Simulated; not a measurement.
## Ligand exchange: SiH2(CH3)Br + CH9NSi2 → SiH2(SiH3)Br + C2H9NSi

Species: SiH2(CH3)Br, singlet; CH9NSi2 `CN([SiH3])[SiH3]`, singlet; SiH2(SiH3)Br, singlet; C2H9NSi `CN(C)[SiH3]`, singlet. The partners trade CH3 for SiH3: Si–CH3 and N–SiH3 bonds give way to Si–SiH3 and N–CH3.

Shapes, held fixed at every level: PBE0-D4/def2-TZVP. Programs: an electronic-structure code. The zero-point and thermal change to 298 K, harmonic and unscaled (PBE0-D4/def2-TZVP), is +1.7 kJ/mol.

(1) Estimate ΔH(298 K) of this reaction.

## Answers

(1) The highest level, CCSD(T)/def2-TZVPP, gives ΔH(298 K) = +129.6 kJ/mol; the levels span +108.1 to +132.6. The column of differences is taken from that level and isn't an error. No measured value is set beside it here. Relativity is left out for Br. Outer-core shells of Br are correlated in most correlated rows, in sets that cover them unevenly. Core time is wall time times threads, on shared x86 and Arm servers, and rough.

```json
{"level": "SPW92/def2-TZVPP", "kind": "LDA", "ΔH(298 K) (kJ/mol)": "+108.1", "less CCSD(T)/def2-TZVPP": "-21.5", "core time (sum over the molecules)": "11 s"}
{"level": "BHLYP-D4/def2-TZVPP", "kind": "global hybrid", "ΔH(298 K) (kJ/mol)": "+132.6", "less CCSD(T)/def2-TZVPP": "+3.0", "core time (sum over the molecules)": "23 s"}
{"level": "PBE0-D4/def2-TZVPP", "kind": "global hybrid", "ΔH(298 K) (kJ/mol)": "+115.7", "less CCSD(T)/def2-TZVPP": "-13.9", "core time (sum over the molecules)": "23 s"}
{"level": "wB97X-V/def2-TZVPP", "kind": "range-separated hybrid", "ΔH(298 K) (kJ/mol)": "+124.5", "less CCSD(T)/def2-TZVPP": "-5.1", "core time (sum over the molecules)": "57 s"}
{"level": "B2PLYP/def2-TZVPP", "kind": "double hybrid", "ΔH(298 K) (kJ/mol)": "+130.2", "less CCSD(T)/def2-TZVPP": "+0.6", "core time (sum over the molecules)": "43 s"}
{"level": "CCSD/def2-SVP", "kind": "coupled cluster or CI", "ΔH(298 K) (kJ/mol)": "+112.3", "less CCSD(T)/def2-TZVPP": "-17.3", "core time (sum over the molecules)": "–"}
{"level": "CCSD(T)/def2-TZVPP", "kind": "coupled cluster or CI", "ΔH(298 K) (kJ/mol)": "+129.6", "less CCSD(T)/def2-TZVPP": "0.0", "core time (sum over the molecules)": "9.7 min"}
```

Run times: 32 timed runs behind this (inputs of 8 to 13 atoms) needed 0.55 s to 2.9 min of wall time each (median 3.7 s), on 2 to 4 threads of Intel Xeon Platinum 8488C or Intel Xeon Platinum 8581C (where recorded). For example: BHLYP-D4/def2-TZVPP single point (4 runs), 1.2 to 3.9 s each; CCSD(T)/def2-SVP single point (4 runs), 1.4 to 5 s each; wB97X-V/def2-TZVPP single point (4 runs), 3.2 to 10 s each; PBE0-D4/def2-TZVP vibrational analysis (4 runs), 42 s to 2.9 min each. The times give a sense of scale, and aren't a controlled comparison. Some hosts were shared, and the program was a development build.
